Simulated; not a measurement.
One start relaxed at several levels (unnamed code in def2-TZVP; PBE unrestricted, r2SCAN unrestricted, B3LYP (VWN5) unrestricted, PBE0 unrestricted): TiCl4, multiplicity 1.

```xyz
5

Ti    -0.0134    -0.0148    -0.0025
Cl     1.7110    -0.5361    -1.1602
Cl     0.5898     0.4865     1.9608
Cl    -0.9171     1.6783    -0.8716
Cl    -1.3704    -1.6139     0.0735
```
Charge 0, spin multiplicity 1.

Bonds are judged by distance (1.2 times the sum of covalent radii, 1.32 for bridging hydrogen, 1.5 where pieces are held stiffly; atoms across a flat four-ring of two O, N, S or halogen bridges, and doubly bridged s-block atoms, are not joined).

```json
[
 {"level": "PBE", "first stationary point": "minimum", "lowering from it (kcal/mol)": "0.0", "final structure": "same bonds, tetrahedral", "point group": "Td", "Cl–Ti bonds (Å)": "2.182", "lowest mode (cm⁻¹)": "110", "rough cost (core-s, shared machine)": "300"},
 {"level": "r2SCAN", "first stationary point": "minimum", "lowering from it (kcal/mol)": "0.0", "final structure": "same bonds, tetrahedral", "point group": "Td", "Cl–Ti bonds (Å)": "2.173", "lowest mode (cm⁻¹)": "113", "rough cost (core-s, shared machine)": "500"},
 {"level": "B3LYP (VWN5)", "first stationary point": "minimum", "lowering from it (kcal/mol)": "0.0", "final structure": "same bonds, tetrahedral", "point group": "Td", "Cl–Ti bonds (Å)": "2.181", "lowest mode (cm⁻¹)": "114", "rough cost (core-s, shared machine)": "500"},
 {"level": "PBE0", "first stationary point": "minimum", "lowering from it (kcal/mol)": "0.0", "final structure": "same bonds, tetrahedral", "point group": "Td", "Cl–Ti bonds (Å)": "2.163", "lowest mode (cm⁻¹)": "114", "rough cost (core-s, shared machine)": "500"}
]
```

No other multiplicity that converged ends lower. At the end point <S²> = 0.00.
